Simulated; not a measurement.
A set of 12 reactions (group exchange), with CCSD(T)/CBS values in kJ/mol:

| reaction | ΔE |
| --- | --- |
| `P[SiH2][SeH]` + `[Cl][InH2]` → `[Cl][InH][SeH]` + `[SiH3]P` | -53.0 |
| `[CH3][InH][Br]` + `CC(C)=CCl` → `[CH3][In]([Cl])[Br]` + `C=C(C)C` | -179.2 |
| `F[CH]([GaH2])B[SiH3]` + SiH₄ → `FC([SiH3])B[SiH3]` + `[GaH3]` | 47.9 |
| `[Br][GeH2][Br]` + `BBr` → `[BH2][GeH2][Br]` + Br₂ | 268.0 |
| `[OH][GaH][SeH]` + `C#CO` → `OC#C[SeH]` + `[OH][GaH2]` | 154.4 |
| `Cl[Si]1(Br)CC1` + CH₄ → `C[Si]1(Cl)CC1` + HBr | 88.5 |
| `N[SiH2][AlH][TeH]` + `FC[SiH3]` → `FC([SiH3])[TeH]` + `N[SiH2][AlH2]` | 158.9 |
| `N[SiH2][AlH][TeH]` + `C1[O][AlH][SiH2]1` → `[TeH]C1[O][AlH][SiH2]1` + `N[SiH2][AlH2]` | 149.2 |
| `C=C=C(F)CC` + `C=C` → `C=CCC` + `C=C=CF` | 13.4 |
| `[O]=[Mo]([OH])([OH])=[S]` + CH₄ → `[CH3][Mo](=[O])([OH])=[S]` + H₂O | 84.5 |
| `CBO[SiH2]F` + SiH₄ → `CBO[SiH2][SiH3]` + H–F | 159.7 |
| `F[SiH]([SiH3])S` + `SS[SiH2]Cl` → `F[SiH]([SiH3])[SiH2]Cl` + `SSS` | 161.0 |

Program: an electronic-structure code. Geometries: PBE0-D4/def2-TZVP. ΔE: electronic, gas phase. CCSD(T)/CBS adds triple-zeta CCSD(T) − MP2 to the extrapolated MP2 energy (def2 sets, frozen cores). This one scheme is used for every species. Functionals use def2-TZVPP. B3LYP here is the variant with VWN-RPA as its local correlation; programs differ in this. Elements past krypton have def2 core potentials. For Br, Ga, Ge, In, Mo, Se, Te outer-core shells are correlated without core-valence functions, which leaves a few kJ/mol of doubt a bond. Scalar relativity is left out up to krypton. Each species was taken in one conformer, which may not be the lowest.

Task: Give the mean, mean absolute and largest difference (level minus CCSD(T)/CBS, kJ/mol) for: r2SCAN-D4, B2PLYP, PBE, r2SCAN, PBE0, B3LYP, HF/def2-TZVPP, MP2/def2-TZVPP, SCS-MP2/def2-TZVPP, CCSD/def2-TZVPP, CCSD(T)/def2-TZVPP, MP2/def2-QZVPP, SCS-MP2/def2-QZVPP, MP2/CBS(def2). (Estimate.)

Result: Computed: 
| level | mean | mean absolute | largest |
| --- | --- | --- | --- |
| r2SCAN-D4 | 3.3 | 5.6 | 23.2 |
| B2PLYP | 1.6 | 5.5 | 19.0 |
| PBE | -1.7 | 10.8 | -25.1 |
| r2SCAN | 3.6 | 6.0 | 23.9 |
| PBE0 | 0.2 | 7.7 | 13.5 |
| B3LYP | -0.7 | 9.0 | 22.4 |
| HF/def2-TZVPP | 2.4 | 15.8 | -52.7 |
| MP2/def2-TZVPP | 5.0 | 6.0 | 22.8 |
| SCS-MP2/def2-TZVPP | 2.6 | 5.1 | 14.6 |
| CCSD/def2-TZVPP | 0.3 | 3.6 | -8.7 |
| CCSD(T)/def2-TZVPP | 0.8 | 2.6 | -6.4 |
| MP2/def2-QZVPP | 4.2 | 5.1 | 18.7 |
| SCS-MP2/def2-QZVPP | 1.9 | 4.6 | 14.1 |
| MP2/CBS(def2) | 4.2 | 4.9 | 17.9 |

The largest T1 diagnostic in the set is 0.025, for `[O]=[Mo]([OH])([OH])=[S]` (customary mark 0.02).

CCSD(T)/CBS is a level of theory with its own doubt, and the functionals carry their triple-zeta basis error, so these figures describe this set and don't rank the functionals.

Wall-clock times of runs on species here (2 to 14 atoms): PBE0-D4/def2-TZVPP single point (44 runs), 0.15 to 13 s each on 2 to 4 threads; r2SCAN-D4/def2-TZVPP single point (44 runs), 0.45 to 16 s each on 2 to 4 threads; CCSD(T)/def2-QZVPP single point (14 runs), 0.75 to 42 s each on 2 to 4 threads, plus one NVIDIA H100 GPU for 4 of the runs; PBE0-D4/def2-TZVP relaxation (44 runs), 0.76 s to 3.9 min each on 2 to 4 threads; CCSD(T)/def2-TZVPP single point (44 runs), 0.25 s to 18 min each on 2 to 4 threads; PBE0-D4/def2-TZVP vibrational analysis (35 runs), 0.8 s to 4.1 min each on 2 to 4 threads. They ran on various AMD EPYC, Arm Neoverse and Intel Xeon processors (where recorded). Some hosts and some GPUs were shared, and the program was a development build.
